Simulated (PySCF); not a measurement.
PySCF input for C₃H₆FNSi, SMILES NC(F)=C=C[SiH3], PBE/def2-TZVP. Geometry: PBE0-D3(BJ)/def2-SVP. The structure was generated by enumeration; whether it is a known compound was not checked. Other conformers were not sampled.

```python
import numpy as np
from pyscf import gto, scf, dft, lo
from pyscf.data import radii
from pyscf.prop.polarizability import rks as pol

mol = gto.M(
    atom='''
    N     2.41124827    0.31581732    0.40425423
    C     1.34756726   -0.53922929    0.18779173
    F     1.53555190   -1.72043453    0.78723037
    C     0.23760059   -0.29453598   -0.48138514
    C    -0.91140460    0.04773618   -1.01743520
    Si   -2.24293330    0.95987243   -0.05247127
    H     3.31256675   -0.08967288    0.16139681
    H     2.28808876    1.22952844   -0.01536620
    H    -1.11507812   -0.21728699   -2.06820552
    H    -1.74715103    1.24186694    1.32581466
    H    -2.58698642    2.24763959   -0.73419769
    H    -3.49165821    0.13907497    0.01647418
    ''',
    basis='def2-TZVP',
    charge=0,
    spin=0,
    max_memory=1600,
    verbose=4,
)
mf = dft.RKS(mol, xc='pbe').density_fit(auxbasis='def2-universal-jkfit')
mf.grids.level = 3
mf.conv_tol = 1e-10
mf.max_cycle = 100
mf.kernel()
mf.analyze()

# [left out here: the lines that compute and print the populations, bond orders and multipoles]
```

It prints:

```
PySCF version 2.14.0

[INPUT] verbose = 4
[INPUT] num. atoms = 12
[INPUT] num. electrons = 54
[INPUT] charge = 0
[INPUT] spin (= nelec alpha-beta = 2S) = 0
[INPUT] symmetry False subgroup None
[INPUT] Mole.unit = angstrom
[INPUT] Symbol           X                Y                Z      unit          X                Y                Z       unit  Magmom
[INPUT]  1 N      2.411248270000   0.315817320000   0.404254230000 AA    4.556598848631   0.596808240194   0.763929779397 Bohr   0.0
[INPUT]  2 C      1.347567260000  -0.539229290000   0.187791730000 AA    2.546533055831  -1.018995676444   0.354874938158 Bohr   0.0
[INPUT]  3 F      1.535551900000  -1.720434530000   0.787230370000 AA    2.901772541056  -3.251150076945   1.487649796240 Bohr   0.0
[INPUT]  4 C      0.237600590000  -0.294535980000  -0.481385140000 AA    0.449000042135  -0.556592336030  -0.909686075035 Bohr   0.0
[INPUT]  5 C     -0.911404600000   0.047736180000  -1.017435200000 AA   -1.722305082669   0.090208306433  -1.922673877492 Bohr   0.0
[INPUT]  6 Si    -2.242933300000   0.959872430000  -0.052471270000 AA   -4.238529652667   1.813896007221  -0.099156329708 Bohr   0.0
[INPUT]  7 H      3.312566750000  -0.089672880000   0.161396810000 AA    6.259843926841  -0.169457184001   0.304995768278 Bohr   0.0
[INPUT]  8 H      2.288088760000   1.229528440000  -0.015366200000 AA    4.323861105096   2.323472013964  -0.029037909575 Bohr   0.0
[INPUT]  9 H     -1.115078120000  -0.217286990000  -2.068205520000 AA   -2.107192254295  -0.410612901531  -3.908342002114 Bohr   0.0
[INPUT] 10 H     -1.747151030000   1.241866940000   1.325814660000 AA   -3.301636944952   2.346788399752   2.505426599333 Bohr   0.0
[INPUT] 11 H     -2.586986420000   2.247639590000  -0.734197690000 AA   -4.888695821769   4.247423251830  -1.387432555388 Bohr   0.0
[INPUT] 12 H     -3.491658210000   0.139074970000   0.016474180000 AA   -6.598277737489   0.262813604082   0.031131688327 Bohr   0.0

nuclear repulsion = 261.423582088982
[...]
MO #214 energy= 6.93502019143206   occ= 0
MO #215 energy= 7.09983832193894   occ= 0
MO #216 energy= 7.24928685425615   occ= 0
MO #217 energy= 7.43337047678928   occ= 0
MO #218 energy= 8.19966363659253   occ= 0
MO #219 energy= 8.36765674296722   occ= 0
MO #220 energy= 8.59401203929963   occ= 0
MO #221 energy= 8.78305284764007   occ= 0
MO #222 energy= 8.81854741765397   occ= 0
MO #223 energy= 10.9618485062235   occ= 0
MO #224 energy= 22.1767267474113   occ= 0
MO #225 energy= 22.6772032373548   occ= 0
MO #226 energy= 23.1539972372421   occ= 0
MO #227 energy= 31.5874199186927   occ= 0
MO #228 energy= 56.7460813793714   occ= 0
 ** Mulliken pop on meta-lowdin orthogonal AOs  **
 ** Mulliken pop  **
pop of  0 N 1s            1.99989
pop of  0 N 2s            1.29898
pop of  0 N 3s            0.00461
pop of  0 N 4s            0.00111
pop of  0 N 5s            0.00005
pop of  0 N 2px           1.18259
pop of  0 N 2py           1.21303
pop of  0 N 2pz           1.70264
pop of  0 N 3px           0.00347
pop of  0 N 3py           0.00431
pop of  0 N 3pz           0.01809
pop of  0 N 4px           0.00058
pop of  0 N 4py           0.00071
pop of  0 N 4pz           0.00085
pop of  0 N 3dxy          0.00152
pop of  0 N 3dyz          0.00255
pop of  0 N 3dz^2         0.00291
pop of  0 N 3dxz          0.00169
pop of  0 N 3dx2-y2       0.00064
pop of  0 N 4dxy          0.00006
pop of  0 N 4dyz          0.00009
pop of  0 N 4dz^2         0.00023
pop of  0 N 4dxz          0.00011
pop of  0 N 4dx2-y2       0.00028
pop of  0 N 4f-3          0.00074
pop of  0 N 4f-2          0.00002
pop of  0 N 4f-1          0.00022
pop of  0 N 4f+0          0.00058
pop of  0 N 4f+1          0.00024
pop of  0 N 4f+2          0.00009
pop of  0 N 4f+3          0.00014
pop of  1 C 1s            1.99986
pop of  1 C 2s            0.86842
pop of  1 C 3s            0.00746
pop of  1 C 4s            0.00093
pop of  1 C 5s            0.00021
pop of  1 C 2px           1.00386
pop of  1 C 2py           0.77136
pop of  1 C 2pz           1.00398
pop of  1 C 3px           0.00669
pop of  1 C 3py           0.00992
pop of  1 C 3pz           0.00473
pop of  1 C 4px           0.00120
pop of  1 C 4py           0.00051
pop of  1 C 4pz           0.00048
pop of  1 C 3dxy          0.00312
pop of  1 C 3dyz          0.00305
pop of  1 C 3dz^2         0.00350
pop of  1 C 3dxz          0.00350
pop of  1 C 3dx2-y2       0.00176
pop of  1 C 4dxy          0.00036
pop of  1 C 4dyz          0.00029
pop of  1 C 4dz^2         0.00009
pop of  1 C 4dxz          0.00013
pop of  1 C 4dx2-y2       0.00049
pop of  1 C 4f-3          0.00041
pop of  1 C 4f-2          0.00046
pop of  1 C 4f-1          0.00041
pop of  1 C 4f+0          0.00057
pop of  1 C 4f+1          0.00044
pop of  1 C 4f+2          0.00073
pop of  1 C 4f+3          0.00030
pop of  2 F 1s            1.99995
pop of  2 F 2s            1.83159
pop of  2 F 3s            0.00466
pop of  2 F 4s            0.00067
pop of  2 F 5s            0.00003
pop of  2 F 2px           1.92846
pop of  2 F 2py           1.62368
pop of  2 F 2pz           1.83814
pop of  2 F 3px           0.00381
pop of  2 F 3py           0.00174
pop of  2 F 3pz           0.00214
pop of  2 F 4px           0.00010
pop of  2 F 4py           0.00015
pop of  2 F 4pz           0.00012
pop of  2 F 3dxy          0.00121
pop of  2 F 3dyz          0.00254
pop of  2 F 3dz^2         0.00090
pop of  2 F 3dxz          0.00037
pop of  2 F 3dx2-y2       0.00213
pop of  2 F 4dxy          0.00013
pop of  2 F 4dyz          0.00029
pop of  2 F 4dz^2         0.00008
pop of  2 F 4dxz          0.00005
pop of  2 F 4dx2-y2       0.00024
pop of  2 F 4f-3          0.00007
pop of  2 F 4f-2          0.00004
pop of  2 F 4f-1          0.00006
pop of  2 F 4f+0          0.00005
pop of  2 F 4f+1          0.00000
pop of  2 F 4f+2          0.00011
pop of  2 F 4f+3          0.00005
pop of  3 C 1s            1.99984
pop of  3 C 2s            0.95222
pop of  3 C 3s            0.00559
pop of  3 C 4s            0.00094
pop of  3 C 5s            0.00022
pop of  3 C 2px           1.05566
pop of  3 C 2py           0.98944
pop of  3 C 2pz           1.07800
pop of  3 C 3px           0.00439
pop of  3 C 3py           0.00463
pop of  3 C 3pz           0.00522
pop of  3 C 4px           0.00113
pop of  3 C 4py           0.00049
pop of  3 C 4pz           0.00046
pop of  3 C 3dxy          0.00074
pop of  3 C 3dyz          0.00036
pop of  3 C 3dz^2         0.00058
pop of  3 C 3dxz          0.00159
pop of  3 C 3dx2-y2       0.00142
pop of  3 C 4dxy          0.00026
pop of  3 C 4dyz          0.00021
pop of  3 C 4dz^2         0.00019
pop of  3 C 4dxz          0.00021
pop of  3 C 4dx2-y2       0.00020
pop of  3 C 4f-3          0.00075
pop of  3 C 4f-2          0.00052
pop of  3 C 4f-1          0.00007
pop of  3 C 4f+0          0.00060
pop of  3 C 4f+1          0.00063
pop of  3 C 4f+2          0.00122
pop of  3 C 4f+3          0.00068
pop of  4 C 1s            1.99985
pop of  4 C 2s            1.04896
pop of  4 C 3s            0.00283
pop of  4 C 4s            0.00212
pop of  4 C 5s            0.00023
pop of  4 C 2px           1.10191
pop of  4 C 2py           1.04208
pop of  4 C 2pz           1.11832
pop of  4 C 3px           0.00332
pop of  4 C 3py           0.00220
pop of  4 C 3pz           0.00252
pop of  4 C 4px           0.00189
pop of  4 C 4py           0.00063
pop of  4 C 4pz           0.00077
pop of  4 C 3dxy          0.00124
pop of  4 C 3dyz          0.00083
pop of  4 C 3dz^2         0.00065
pop of  4 C 3dxz          0.00133
pop of  4 C 3dx2-y2       0.00096
pop of  4 C 4dxy          0.00026
pop of  4 C 4dyz          0.00013
pop of  4 C 4dz^2         0.00027
pop of  4 C 4dxz          0.00017
pop of  4 C 4dx2-y2       0.00028
pop of  4 C 4f-3          0.00050
pop of  4 C 4f-2          0.00044
pop of  4 C 4f-1          0.00025
pop of  4 C 4f+0          0.00060
pop of  4 C 4f+1          0.00024
pop of  4 C 4f+2          0.00037
pop of  4 C 4f+3          0.00026
pop of  5 Si 1s           1.99998
pop of  5 Si 2s           1.99955
pop of  5 Si 3s           1.09388
pop of  5 Si 4s           0.00380
pop of  5 Si 5s           0.00026
pop of  5 Si 2px          1.99978
pop of  5 Si 2py          1.99978
pop of  5 Si 2pz          1.99978
pop of  5 Si 3px          0.77811
pop of  5 Si 3py          0.81878
pop of  5 Si 3pz          0.81181
pop of  5 Si 4px          0.00817
pop of  5 Si 4py          0.00823
pop of  5 Si 4pz          0.00828
pop of  5 Si 5px          0.00074
pop of  5 Si 5py          0.00057
pop of  5 Si 5pz          0.00060
pop of  5 Si 6px          0.00009
pop of  5 Si 6py          0.00008
pop of  5 Si 6pz          0.00008
pop of  5 Si 3dxy         0.00611
pop of  5 Si 3dyz         0.00421
pop of  5 Si 3dz^2        0.00486
pop of  5 Si 3dxz         0.00452
pop of  5 Si 3dx2-y2      0.00467
pop of  5 Si 4dxy         0.00156
pop of  5 Si 4dyz         0.00106
pop of  5 Si 4dz^2        0.00197
pop of  5 Si 4dxz         0.00078
pop of  5 Si 4dx2-y2      0.00101
pop of  5 Si 4f-3         0.00059
pop of  5 Si 4f-2         0.00037
pop of  5 Si 4f-1         0.00015
pop of  5 Si 4f+0         0.00048
pop of  5 Si 4f+1         0.00046
pop of  5 Si 4f+2         0.00014
pop of  5 Si 4f+3         0.00010
pop of  6 H 1s            0.74490
pop of  6 H 2s            0.00626
pop of  6 H 3s            0.00441
pop of  6 H 2px           0.00060
pop of  6 H 2py           0.00018
pop of  6 H 2pz           0.00159
pop of  7 H 1s            0.73665
pop of  7 H 2s            0.00598
pop of  7 H 3s            0.00436
pop of  7 H 2px           0.00008
pop of  7 H 2py           0.00070
pop of  7 H 2pz           0.00158
pop of  8 H 1s            0.85578
pop of  8 H 2s            0.00501
pop of  8 H 3s            0.00290
pop of  8 H 2px           0.00012
pop of  8 H 2py           0.00021
pop of  8 H 2pz           0.00061
pop of  9 H 1s            1.06559
pop of  9 H 2s            0.00334
pop of  9 H 3s            0.00044
pop of  9 H 2px           0.00044
pop of  9 H 2py           0.00011
pop of  9 H 2pz           0.00274
pop of  10 H 1s           1.07458
pop of  10 H 2s           0.00311
pop of  10 H 3s           0.00068
pop of  10 H 2px          0.00019
pop of  10 H 2py          0.00238
pop of  10 H 2pz          0.00077
pop of  11 H 1s           1.07038
pop of  11 H 2s           0.00326
pop of  11 H 3s           0.00065
pop of  11 H 2px          0.00223
pop of  11 H 2py          0.00110
pop of  11 H 2pz          0.00003
 [note: PySCF takes these on meta-Lowdin orbitals]
 ** Mulliken atomic charges  **
charge of    0N =     -0.44304
charge of    1C =      0.30079
charge of    2F =     -0.24354
charge of    3C =     -0.10844
charge of    4C =     -0.33642
charge of    5Si =      0.43457
charge of    6H =      0.24206
charge of    7H =      0.25065
charge of    8H =      0.13538
charge of    9H =     -0.07265
charge of   10H =     -0.08171
charge of   11H =     -0.07765
Dipole moment(X, Y, Z, Debye):  1.41833,  1.28320, -1.38578
Mulliken charges [-0.4005  0.208  -0.1466 -0.1248 -0.2274  0.1669  0.2335  0.2351  0.126
 -0.0192 -0.0282 -0.0229] spin [0. 0. 0. 0. 0. 0. 0. 0. 0. 0. 0. 0.]
lowdin charges [-0.0413 -0.4545  0.2165 -0.1036 -0.2876  0.2615  0.1688  0.1751  0.1495
 -0.0246 -0.0312 -0.0287] spin [0. 0. 0. 0. 0. 0. 0. 0. 0. 0. 0. 0.]
meta_lowdin charges [-0.443   0.3008 -0.2435 -0.1084 -0.3364  0.4346  0.2421  0.2507  0.1354
 -0.0727 -0.0817 -0.0777] spin [0. 0. 0. 0. 0. 0. 0. 0. 0. 0. 0. 0.]
IAO charges [-0.5225  0.3238 -0.2548 -0.1075 -0.4192  0.5716  0.2761  0.2854  0.1643
 -0.1006 -0.1104 -0.1062] spin [0. 0. 0. 0. 0. 0. 0. 0. 0. 0. 0. 0.]
bond order N1-C2: Mayer 1.204, Wiberg (Lowdin) 1.586
bond order N1-F3: Mayer -0.031, Wiberg (Lowdin) 0.109
bond order C2-F3: Mayer 1.192, Wiberg (Lowdin) 1.734
bond order N1-C4: Mayer 0.027, Wiberg (Lowdin) 0.230
bond order C2-C4: Mayer 1.738, Wiberg (Lowdin) 1.882
bond order F3-C4: Mayer -0.045, Wiberg (Lowdin) 0.174
bond order C2-C5: Mayer 0.066, Wiberg (Lowdin) 0.320
bond order C4-C5: Mayer 1.931, Wiberg (Lowdin) 2.097
bond order C4-Si6: Mayer 0.056, Wiberg (Lowdin) 0.275
bond order C5-Si6: Mayer 0.981, Wiberg (Lowdin) 1.147
bond order N1-H7: Mayer 0.900, Wiberg (Lowdin) 0.920
bond order C2-H7: Mayer 0.011, Wiberg (Lowdin) 0.105
bond order N1-H8: Mayer 0.917, Wiberg (Lowdin) 0.923
bond order C2-H8: Mayer 0.020, Wiberg (Lowdin) 0.103
bond order C4-H9: Mayer -0.003, Wiberg (Lowdin) 0.123
bond order C5-H9: Mayer 0.899, Wiberg (Lowdin) 0.817
bond order Si6-H10: Mayer 0.950, Wiberg (Lowdin) 0.949
bond order Si6-H11: Mayer 0.934, Wiberg (Lowdin) 0.947
bond order Si6-H12: Mayer 0.936, Wiberg (Lowdin) 0.947
dipole / D [ 1.4183  1.2832 -1.3858] traceless quadrupole (Buckingham) / D A [[ 7.4716  3.9345 -2.6951]
 [ 3.9345 -3.9093  0.4009]
 [-2.6951  0.4009 -3.5623]]
ESP charges [-0.7983  0.4744 -0.1456 -0.4181  0.0162  0.2588  0.3482  0.3828  0.0897
 -0.0374 -0.0933 -0.0776]
Isotropic polarizability 80.4635305491
Polarizability anisotropy 51.5196309965
 [note: both in bohr^3. This anisotropy is taken from the diagonal elements alone and depends on the axes; the off-diagonal ones (xy -13.25, xz 14.79, yz -2.53) make the rotation-invariant anisotropy larger]
```

Self-consistency was reached.
